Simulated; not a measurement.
Values are calculated unless marked as measured or tabulated.
Q: Isoelectronic series with 1 electrons, each ion in its NIST ground configuration. Code: a radial shooting solver on a logarithmic mesh with Libxc functionals. Model: scalar-relativistic Kohn-Sham, PBE, spin-unpolarised, spherical densities, finite nucleus; Fermi nuclear charge, rms radius of each element as measured or else 0.836 A^(1/3) + 0.57 fm. Total energies (hartree) and mean radii <r> (bohr):

ion,configuration,E (hartree),1s
H,1s1,-0.45893,1.636
F8+,1s1,-40.03675,0.1681
Cl16+,1s1,-144.08247,0.08826
Mn24+,1s1,-313.69090,0.05955
As32+,1s1,-550.69306,0.04469
Nb40+,1s1,-857.76133,0.03555
In48+,1s1,-1238.56480,0.02932
La56+,1s1,-1698.0100,0.02477
Tb64+,1s1,-2242.5906,0.02127
Ta72+,1s1,-2880.8808,0.01848
Tl80+,1s1,-3624.4576,0.01616
Ac88+,1s1,-4488.8878,0.01420
Bk96+,1s1,-5496.0312,0.01248

Estimate the row of Db104+ (1s1).

A: E (hartree) -6676.9549; 1s 0.01095.

Cost: 14 timed runs behind this took 0.02 to 0.03 s of wall time each (median 0.02 s), on one thread (processor not recorded).
